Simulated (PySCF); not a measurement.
## Frontier orbitals and the lowest excitations

Compound: C₄H₁₁NSi.
Geometry (PBE0-D3(BJ)/def2-SVP, Å), atoms numbered from 1 in this order:
```xyz
17
C4H11NSi angstrom
C      3.5692   -0.2512    0.2922
N      2.5393   -0.5725    0.9453
Si     1.0034    0.2877    0.8907
C     -0.3008   -0.9237    0.2799
C     -1.7537   -0.5342    0.5585
C     -2.1804    0.7737   -0.0920
H      4.4949   -0.8538    0.3662
H      3.6368    0.6284   -0.3867
H      0.6874    0.7217    2.2858
H      1.1065    1.5092    0.0178
H     -0.1427   -1.0786   -0.8026
H     -0.0607   -1.8877    0.7604
H     -2.4180   -1.3447    0.2127
H     -1.9094   -0.4678    1.6494
H     -1.5947    1.6291    0.2838
H     -3.2409    0.9934    0.1040
H     -2.0424    0.7403   -1.1850
```

Method: TDDFT CAM-B3LYP/def2-SVPD, vertical, gas phase, core orbitals frozen in the response (PySCF 2.14.0, density-fitted response routines).

Kohn–Sham orbitals with the atoms that hold most of them (Löwdin shares over 4%, at most four atoms; ? is withheld):

```
orbital  ε (eV)                            atoms
 LUMO+2    1.46  C1 30%, Si3 27%, H8 10%, H10 8%
 LUMO+1    1.40    C6 19%, C5 14%, Si3 9%, C4 8%
   LUMO    0.35     C1 41%, N2 34%, H8 7%, H7 7%
   HOMO   -8.44                                ?
 HOMO-1   -9.60                                ?
 HOMO-2  -10.46  Si3 28%, H9 19%, H10 15%, N2 8%
 HOMO-3  -10.87  C5 24%, H14 14%, C6 14%, C4 12%
```

Q: Give the leading atoms of the HOMO-1.

A: C4 (bonded to C, Si and 2 H) 29%; Si3 (bonded to C, N and 2 H) 19%; C5 (bonded to 2 C and 2 H) 12%; H13 (bonded to C) 7%. By element: carbon 41% or more, silicon 19%, hydrogen 7% or more.

Q: Give the leading atoms of the HOMO.

A: N2 (bonded to C and Si) 58%; C1 (bonded to N and 2 H) 16%; Si3 (bonded to C, N and 2 H) 9%; H8 (bonded to C) 6%.

Q: The HOMO–LUMO gap is 8.79 eV. Where does the response calculation put the lowest singlet, and from which orbitals?

A: S1 is at 4.09 eV (f = 0.0004), 4.69 eV below the gap, made of HOMO→LUMO (98%). 

Q: One configuration dominates each of S1, S3 and S6. Which, and how do the shares of the two leading atoms of either orbital change from the occupied to the empty one?

A: 
- S1 (4.09 eV, f 0.0004), HOMO→LUMO (98%): N2 58% → 34%, C1 16% → 41%
- S3 (7.21 eV, f 0.158), HOMO-1→LUMO (93%): C4 29% → at most 8%, Si3 19% → at most 8%, C1 at most 8% → 41%, N2 at most 8% → 34%
- S6 (7.70 eV, f 0.137), HOMO-2→LUMO (84%): Si3 28% → at most 8%, H9 19% → at most 8%, C1 at most 9% → 41%, N2 8% → 34%

One conformer stands for the species.

Time and hardware: the TDDFT CAM-B3LYP/def2-SVPD run behind this (17 atoms in its input) took 3.4 min (wall time) on one thread (processor not recorded).
